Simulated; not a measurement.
`FCOB[SiH3]`. Total charge 0; spin multiplicity 1.

```xyz
11

F     1.066   -1.821    0.072
C     1.635   -0.579    0.066
O     1.055    0.203    1.060
B    -0.221    0.649    0.965
Si   -1.502    0.332   -0.583
H     1.476   -0.144   -0.925
H     2.695   -0.686    0.300
H    -0.592    1.275    1.919
H    -2.531   -0.648   -0.135
H    -2.200    1.607   -0.907
H    -0.880   -0.188   -1.833
```

Q: List the harmonic frequencies (cm⁻¹, unscaled) at PBE0-D4/def2-TZVP. (Best estimate.)

A: The calculation gave: 32, 92, 180, 220, 362, 463, 500, 571, 704, 811, 885, 932, 945, 995, 1091, 1159, 1178, 1278, 1348, 1463, 1529, 2208, 2213, 2215, 2596, 3064, 3139.

Q: Is this a minimum?

A: Yes, all 27 modes are real.

Q: Give the ideal-gas thermochemistry at 298.15 K and 1 bar (rigid rotor, harmonic oscillator; point group C1, symmetry number 1).

A: Zero-point energy 192.4 kJ/mol; H(298) − E = 213.4 kJ/mol; entropy 352.1 J/(mol·K), of which translation 165.2, rotation 112.1, vibration 74.8; G(298) − E = 108.4 kJ/mol. Modes under 100 cm⁻¹ are hindered rotations or soft bends, so the harmonic entropy is rough.

Wall times of runs on this molecule (11 atoms): PBE0-D4/def2-TZVP relaxation, 61 s; PBE0-D4/def2-TZVP vibrational analysis, 2.7 min. They ran on 4 threads of virtual AMD Turin. The hosts were shared, so the times are rough. The program was a development build.
